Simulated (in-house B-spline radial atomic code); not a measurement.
A calculation on the gallium ion Ga⁸⁺: its settings, and results tabulated from the run. Computed with an all-electron radial atomic-structure program (B-spline basis): scalar-relativistic (X2C) M06-2X, spin-polarised, spherical fractional occupations, Fermi nucleus of rms radius 3.9973 fm.

Command:
```bash
python run_scf.py task.json out
```
Settings (nuclear radius in fm, mass in u):
```
Z                31
configuration    [Ar] 3d5
hamiltonian      x2c
method           m062x
spin_polarised   True
nucleus          fermi
rms_radius       3.9973
atomic_mass      68.92557
speed_of_light   137.035999084
```

Output (hartree, bohr):
```
 radial grid: 64 intervals, B-splines of order 8, outer radius 7.931 bohr

 iter        energy (Eh)    residual
    1       -1920.802284    9.42e-02
    2       -1920.812561    5.73e-03
    3       -1920.812648    2.53e-03
    4       -1920.812659    1.20e-03
    5       -1920.812662    1.15e-04
    6       -1920.812662    4.56e-05
    7       -1920.812662    1.87e-05
    8       -1920.812662    4.03e-06
    9       -1920.812662    6.63e-06
   10       -1920.812662    2.20e-06
   11       -1920.812662    5.16e-06
   12       -1920.812662    4.08e-06
   13       -1920.812662    4.05e-06
   14       -1920.812662    1.21e-05
   15       -1920.812662    1.18e-06
   40       -1920.812662    1.69e-06
   41       -1920.812662    1.88e-06
   42       -1920.812662    1.76e-06
   43       -1920.812662    1.28e-06
   44       -1920.812662    2.55e-06
   45       -1920.812662    6.86e-07
   46       -1920.812662    3.08e-06
   47       -1920.812662    8.27e-07
   48       -1920.812662    6.21e-06
   49       -1920.812662    1.12e-06
   50       -1920.812662    5.00e-07
   51       -1920.812662    6.77e-07
   52       -1920.812662    4.55e-07
   53       -1920.812662    5.97e-07
   54       -1920.812662    3.02e-07

 total energy                     -1920.81266
 kinetic                            1959.6338
 electron-nucleus                  -4475.3605
 Hartree                             665.5500
 exact exchange                      -37.4687
 exchange-correlation                -33.1672

 orbital      occ     eigenvalue          <r>       <r^2>       <1/r>       r_max
 1s up      1.000      -386.5329    0.0482706   0.0031473     31.8712     0.03133
 1s down    1.000      -386.5338    0.0482694  0.00314708     31.8716     0.03133
 2s up      1.000       -54.9390     0.217927   0.0560668      6.9283      0.1826
 2s down    1.000       -54.6473     0.216771   0.0554409     6.96657      0.1822
 2p up      3.000       -48.8171     0.190795   0.0446391     6.71921      0.1461
 2p down    3.000       -48.5720     0.189515   0.0439676     6.75246      0.1458
 3s up      1.000       -12.5508     0.619071    0.438795     2.32689      0.5514
 3s down    1.000       -12.1756     0.623096    0.444361     2.29549      0.5521
 3p up      3.000       -10.6525     0.626037    0.455563     2.20106      0.5465
 3p down    3.000       -10.1764     0.634293    0.467525      2.1562      0.5491
 3d up      5.000        -7.5233     0.620144    0.460737     1.98544      0.4835
```


States collapsed into the nucleus by a negative tau potential were left out of the aufbau.

One-electron X2C: radii and densities carry no picture-change correction, so inner-shell <1/r> comes out high (for 1s by about 2 % at Z = 33, 5 % at 54, 10 % at 75, 30 % at 118) and <r> low.

Run time: the calculation behind this took 0.84 s of wall time on one thread (processor not recorded).
